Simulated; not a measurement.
Co tetrapyrazinoporphyrazine (C₂₄H₈CoN₁₆). Charge 0, multiplicity 2. Geometry PBE-D4/def2-SVP.

```xyz
49

C    -2.6473    4.8034    3.3484
C    -1.4371    5.4801    3.0325
N    -0.4519    4.9281    2.3110
C    -0.7264    3.6764    1.9203
C    -1.9258    3.0061    2.2329
N    -2.9149    3.5510    2.9537
C    -1.8331    1.6789    1.6256
N    -2.7976    0.7866    1.7254
C    -2.6992   -0.4048    1.1711
N    -1.6421   -0.9192    0.4303
C    -1.9810   -2.2120    0.0506
N    -1.2680   -3.0624   -0.6600
C    -0.0729   -2.7499   -1.1189
N     0.6199   -1.5561   -0.9598
C     1.8370   -1.6820   -1.6182
N     2.7997   -0.7881   -1.7221
C     2.6998    0.4044   -1.1702
N     1.6444    0.9175   -0.4261
C     1.9825    2.2110   -0.0478
N     1.2712    3.0600    0.6661
C     0.0774    2.7466    1.1279
N    -0.6157    1.5531    0.9677
C     3.3076    2.5427   -0.5703
N     4.0177    3.6722   -0.4496
C     5.2042    3.6145   -1.0699
C     5.6584    2.4702   -1.7816
N     4.9421    1.3436   -1.8979
C     3.7577    1.4087   -1.2753
C     1.9302   -3.0097   -2.2244
N     2.9179   -3.5541   -2.9472
C     2.6489   -4.8058   -3.3438
C     1.4388   -5.4822   -3.0273
N     0.4552   -4.9309   -2.3031
C     0.7311   -3.6801   -1.9107
C    -3.3089   -2.5413    0.5672
N    -4.0209   -3.6692    0.4419
C    -5.2105   -3.6089    1.0562
C    -5.6656   -2.4640    1.7664
N    -4.9473   -1.3391    1.8875
C    -3.7599   -1.4067    1.2706
H    -3.4192    5.3172    3.9482
H    -1.2804    6.5134    3.3894
H     5.8454    4.5118   -1.0129
H     6.6482    2.4894   -2.2711
H     3.4197   -5.3189   -3.9455
H     1.2809   -6.5146   -3.3863
H    -5.8538   -4.5045    0.9950
H    -6.6580   -2.4812    2.2506
Co    0.0018   -0.0013    0.0034
```

The 6-31G sets use Cartesian d functions. B3LYP takes the VWN-RPA correlation. Single mean-field runs in 6-31G, def2-TZVP are fitted with def2-universal-jkfit. At HF/6-31G, B3LYP-D4/6-31G the charge 0 doublet is spin-contaminated (final ⟨S²⟩ up to 5.99, 0.75 for a pure state). At B3LYP-D4/6-31G an occupied level lies above an empty one.

Estimate the α-spin orbital energies around the gap (eV) with HF/6-31G, PBE-D4/def2-TZVP, B97M-V/def2-TZVP, B3LYP-D4/6-31G, PBE0-D4/def2-TZVP.


```tsv
orbital	HF/6-31G	PBE-D4/def2-TZVP	B97M-V/def2-TZVP	B3LYP-D4/6-31G	PBE0-D4/def2-TZVP
HOMO−13	-12.40	-7.38	-7.70	-8.16	-8.96
HOMO−12	-12.01	-7.30	-7.59	-8.02	-8.66
HOMO−11	-11.57	-7.11	-7.59	-8.02	-8.66
HOMO−10	-11.44	-7.08	-7.48	-7.87	-8.34
HOMO−9	-11.37	-7.08	-7.19	-7.68	-7.99
HOMO−8	-11.25	-7.05	-7.13	-7.19	-7.97
HOMO−7	-11.12	-6.39	-6.89	-7.16	-7.96
HOMO−6	-11.09	-6.39	-6.64	-7.08	-7.71
HOMO−5	-10.95	-6.33	-6.57	-6.96	-7.66
HOMO−4	-10.77	-6.15	-6.57	-6.96	-7.66
HOMO−3	-10.77	-6.04	-6.52	-6.78	-7.58
HOMO−2	-10.54	-6.04	-6.52	-6.74	-7.58
HOMO−1	-10.37	-5.99	-6.45	-6.11	-7.52
HOMO	-10.29	-5.77	-5.68	-5.04	-6.18
LUMO	-0.99	-4.13	-3.98	-3.56	-3.60
LUMO+1	-0.27	-4.13	-3.98	-2.54	-3.60
LUMO+2	1.76	-3.75	-3.26	-2.40	-2.39
LUMO+3	2.26	-3.25	-3.05	-2.21	-2.24
LUMO+4	2.48	-3.13	-2.92	-2.12	-2.10
LUMO+5	2.54	-2.99	-2.78	-2.05	-2.10
β HOMO	-7.35	-5.79	-5.69	-6.93	-6.19
β LUMO	0.52	-5.25	-3.98	-5.11	-3.58
```

Time and hardware: 5 timed runs behind this (inputs of 49 atoms) took 11 to 30 s of wall time each (median 20 s), on one NVIDIA H100 GPU, with 4 threads of AMD EPYC 7R13. For example: B3LYP-D4/6-31G single point, 12 s; PBE-D4/def2-TZVP single point, 20 s; B97M-V/def2-TZVP single point, 28 s; PBE0-D4/def2-TZVP single point, 30 s. Launch command: `dft run in.yaml --threads 4 --pin off --events-out ev --progress --plain --max-ram 46080MiB --backend cuda --devices 0, --max-vram 37GiB`. The times give a sense of scale, and aren't a controlled comparison. The hosts and some GPUs were shared, so the times are rough. The program was a development build.
